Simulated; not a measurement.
Computed with an electronic-structure code on PBE0-D4/def2-TZVP structures; ΔE is electronic, products minus reactants. CBS: MP2 limit from def2 TZ/QZ plus the TZ coupled-cluster correction, frozen cores. This one scheme is used for every species, atoms too. Functionals use def2-TZVPP. B3LYP here is the variant with VWN-RPA as its local correlation; programs differ in this. Open shells (•) are unrestricted, without spin–orbit coupling. Spin–orbit coupling would lower the free atoms: a little for B, C, F, Si. Close contacts that the SMILES don't draw, and that count in the energies: Si···N 2.41 Å in `FC1NB[SiH2]1`.

Consider the atomization: `FC1NB[SiH2]1` → B• + C• + F• + 5 H• + N• + Si•.

| level | ΔE (kJ/mol) | difference from CCSD(T)/CBS |
| --- | --- | --- |
| PBE-D4 | 3721.3 | 110.3 |
| r2SCAN-D4 | 3634.8 | 23.8 |
| PBE0-D4 | 3642.8 | 31.8 |
| B3LYP-D4 | 3631.0 | 20.0 |
| ωB97X-V | 3651.6 | 40.6 |
| ωB97M-V | 3644.4 | 33.4 |
| B2PLYP | 3585.2 | -25.8 |
| PBE | 3701.4 | 90.4 |
| r2SCAN | 3630.1 | 19.1 |
| PBE0 | 3626.2 | 15.2 |
| B3LYP | 3598.8 | -12.2 |
| HF/def2-TZVPP | 2583.7 | -1027.3 |
| MP2/def2-TZVPP | 3576.5 | -34.5 |
| SCS-MP2/def2-TZVPP | 3560.5 | -50.5 |
| CCSD/def2-TZVPP | 3447.1 | -163.9 |
| CCSD(T)/def2-TZVPP | 3507.7 | -103.3 |
| HF/def2-QZVPP | 2589.5 | -1021.5 |
| MP2/def2-QZVPP | 3637.8 | 26.8 |
| SCS-MP2/def2-QZVPP | 3629.3 | 18.3 |
| HF/CBS(def2) | 2590.4 | -1020.6 |
| MP2/CBS(def2) | 3679.7 | 68.7 |
| CCSD/CBS(def2) | 3550.4 | -60.6 |
| CCSD(T)/CBS | 3611.0 | 0 |

Largest T1 diagnostic among the species: 0.014.

In def2-TZVPP, CCSD(T) changes the Hartree–Fock value by +924.0 kJ/mol (the triples alone add +60.6 kJ/mol) and MP2 changes it by +992.8 kJ/mol; breaking electron pairs costs correlation energy, which Hartree–Fock lacks. The D4 term adds +32.2 kJ/mol with B3LYP and +16.6 kJ/mol with PBE0; it sums over pairs of atoms, weighted by their polarisabilities, and B3LYP, whose exchange is more repulsive, gets the larger term. From PBE to PBE0 (25 % exact exchange), in def2-TZVPP and without D4, ΔE moves by −75.2 kJ/mol: exact exchange takes away binding that semilocal exchange gives to molecules.

For atomizations the MP2-based limit and the directly extrapolated one differ by several kJ/mol either way, and by 10 to 25 for some Ge, Se and Sn compounds, so smaller differences from it don't rank the levels.

Wall times of runs on species here (10 atoms): PBE-D4/def2-TZVPP single point, 0.8 s; B3LYP-D4/def2-TZVPP single point, 1.4 s; r2SCAN-D4/def2-TZVPP single point, 1.4 s; wB97M-V/def2-TZVPP single point, 3 s; MP2/def2-QZVPP single point, 6 s; CCSD(T)/def2-TZVPP single point, 26 s. They ran on 4 threads of AMD EPYC 9R45. The hosts were shared, and the program was a development build.
